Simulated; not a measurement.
`C=NC(N)(O)F` + silanol → `NC(O)(F)[SiH2]O` + `C=N`  (formal exchange of groups at a C–N bond)

Program: an electronic-structure code. Geometries: PBE0-D4/def2-TZVP. ΔE: electronic, gas phase. CCSD(T)/CBS adds triple-zeta CCSD(T) − MP2 to the extrapolated MP2 energy (def2 sets, frozen cores). This one scheme is used for every species. DFT in def2-TZVPP. B3LYP here is the variant with VWN-RPA as its local correlation; programs differ in this. Each species was taken in one conformer, which may not be the lowest.

| level | ΔE (kJ/mol) |
| --- | --- |
| PBE-D4 | 2.1 |
| B2PLYP | 8.4 |
| PBE0 | 9.7 |
| B3LYP | 6.4 |
| HF/def2-TZVPP | 22.4 |
| CCSD/def2-TZVPP | 11.3 |
| MP2/def2-QZVPP | 9.9 |
| SCS-MP2/def2-QZVPP | 10.2 |

(1) What does CCSD(T)/CBS give? (Best estimate.)

Largest T1 diagnostic among the species: 0.012.

Answers

(1) The calculation gave: +6.5 kJ/mol. The listed levels differ from it by -4.4, 1.9, 3.2, -0.1, 15.9, 4.8, 3.4, 3.7 kJ/mol.

In def2-TZVPP, CCSD(T) changes the Hartree–Fock value by −11.6 kJ/mol (the triples alone add −0.5 kJ/mol) and MP2 changes it by −10.0 kJ/mol. From PBE to PBE0 (25 % exact exchange), in def2-TZVPP and without D4, ΔE moves by +5.8 kJ/mol.

CCSD(T)/CBS has its own doubt, a few kJ/mol and more with outer-core shells, so smaller differences from it don't rank the levels.

Wall times of runs on species here (5 to 12 atoms): PBE-D4/def2-TZVPP single point (4 runs), 1.1 to 6 s each; CCSD(T)/def2-TZVPP single point (4 runs), 2.5 s to 7.6 min each. They ran on 2 to 4 threads of Intel Xeon at 2.5 GHz (where recorded). Some hosts were shared, so the times are rough. The program was a development build.
